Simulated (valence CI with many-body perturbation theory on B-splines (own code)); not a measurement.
**Fm⁷⁶⁺ in brief**

Calculated by valence CI with perturbative core correlation (CI+MBPT): six valence electrons over a frozen Dirac-Fock core [Ar], radial functions for each j: 7 s, 7 p, 8 d, 6 f, 4 g, 1 h, with the one-electron correlation potential Σ1 (screened to all orders), the two-electron term Σ2, the three-electron term Σ3, Breit, model QED; selected single and double excitations, second order for the rest, scaled by the run's own slope (own B-spline code, finite nucleus).

The last digits are not significant, and no measured levels were compared; by estimate large intervals hold to a few tenths of a per cent, small ones and those within an open d or f shell to about a per cent. Among the levels kept, up to 410 cm⁻¹ of a level comes from second order outside the variational space, and about a tenth of that is noise between levels of different J, which matters for small intervals. Only levels of the ground parity were solved; by the run's estimate the other parity begins above the list, which can be wrong where configurations are misplaced.

Levels are named by their leading jj configuration (3d3/2^4 stands for four electrons in 3d with j = 3/2), which in mixed levels can hold well under half, so a name can repeat and another be missing.

Rates and lifetimes use the calculated energies. Strong lines usually hold to 10 to 20 %, long lifetimes can be off by a factor of two.

(1) What is the ground level?

(2) How well does LS coupling describe the low levels?

(3) Name the longest-lived excited levels whose lifetime is computed, and their main decay.

(4) What is the ionisation energy?

## Answers

(1) (3d3/2^4 3d5/2^2) J=4, composition 43 % 3d6 3F + 23 % 3d6 5D + 17 % 3d6 1G, g = 1.193.

(2) Among the lowest 15 levels the leading LS term, summed over configurations, holds 50 % on average. For single configurations the figures are 50 % in LS and 100 % in jj coupling. Terms mix most in the J = 2 level at 2673400 cm⁻¹, where the leading one holds 32 %.

(3) (3d3/2^4 3d5/2^2) J=2 at 106160 cm⁻¹ lives 12.2 s, mostly by E2 to (3d3/2^4 3d5/2^2) J=4; (3d3/2^4 3d5/2^2) J=0 at 358190 cm⁻¹ lives 41.5 ms, mostly by E2 to (3d3/2^4 3d5/2^2) J=2; (3d3/2^3 3d5/2^3) J=6 at 2340300 cm⁻¹ lives 71.3 μs, mostly by E2 to (3d3/2^4 3d5/2^2) J=4.

(4) 9967.9 eV; NIST lists 9970 ± 110 eV (theoretical).

The run behind this needed 2.2 min on one thread of Intel Xeon at 2.3 GHz. The host was shared with other jobs, which can slow a run.
